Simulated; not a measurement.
The gradient vanishes at this geometry of Al(Me)H.

```xyz
6

Al    -0.2855    -1.3683    -0.1514
C      0.3653     0.4595     0.2476
H     -0.2410     1.2237    -0.2623
H      1.4149     0.5800    -0.0637
H      0.3345     0.6553     1.3313
H     -1.5881    -1.5501    -1.1017
```
Charge 0, spin multiplicity 2.

**Question.** A frequency calculation with PBE-D3(BJ)/def2-TZVP, unrestricted follows. What does it show?

**Answer.** First-order saddle, 108i cm⁻¹. Modes (cm⁻¹): 108i, 451, 565, 590, 716, 1149, 1384, 1394, 1747, 2956, 3035, 3046. The lowest imaginary mode moves mainly H6, H5, H4. Stepping along it and relaxing lowers the energy by 0.012 eV: the bonds are kept (that point against this one: another conformation, H–Al–C–H torsions 58/180° against 1/119/122°), and the point group is then Cs (minimum). The finite-difference Hessian keeps the D3 coordination weights fixed. At the final point <S²> = 0.75.
